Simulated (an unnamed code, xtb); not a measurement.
PBE against PBE0 for GaF2Cl, multiplicity 1. Each level is taken at its own relaxed geometries (xtb for GFN2-xTB; the unnamed code for the rest; where no basis is named, def2-TZVP; correlated levels with the program's default frozen cores; DFT functionals carry a dispersion term only where D3 is named).

The structure compared is the lowest at PBE0 among those that both levels reach and that pass the checks made (modes over 15 cm⁻¹, clear bonding, no singlet with degenerate open orbitals and, where defined, T1 under 0.022 for singlets or 0.03 for open shells and <S²> within 0.1 of the pure value). Its geometry at PBE0:

```xyz
4

Ga     0.0346     0.0600     0.0071
F      1.7605     0.1074     0.1008
F     -0.7872     1.5783     0.1008
Cl    -1.0079    -1.7456    -0.2088
```
Charge 0, spin multiplicity 1.

```
quantity                               GFN2-xTB    PBE   PBE0    MP2  PBE − PBE0
-------------------------------------  --------  -----  -----  -----  ----------
mean Cl–Ga bond (Å)                       2.068  2.114  2.096  2.097      +0.018
mean F–Ga bond (Å)                        1.748  1.751  1.729  1.730      +0.022
highest mode (cm⁻¹)                         473    699    740    746         -41
harmonic zero-point energy (kcal/mol)      2.39   3.25   3.44   3.48       -0.19
```

The ab initio and DFT runs are restricted. MP2 started from a stationary point reached with PBE/def2-TZVP. Only some starts were tried; other isomers or loose complexes may lie lower. Modes are matched by rank, not by symmetry. 

PBE0 is itself an approximate functional, so these are differences between two approximations. Differences are taken before rounding.
Bonds are judged by distance (1.2 times the sum of covalent radii, 1.32 for bridging hydrogen, 1.5 where pieces are held stiffly; atoms across a flat four-ring of two O, N, S or halogen bridges, and doubly bridged s-block atoms, are not joined).
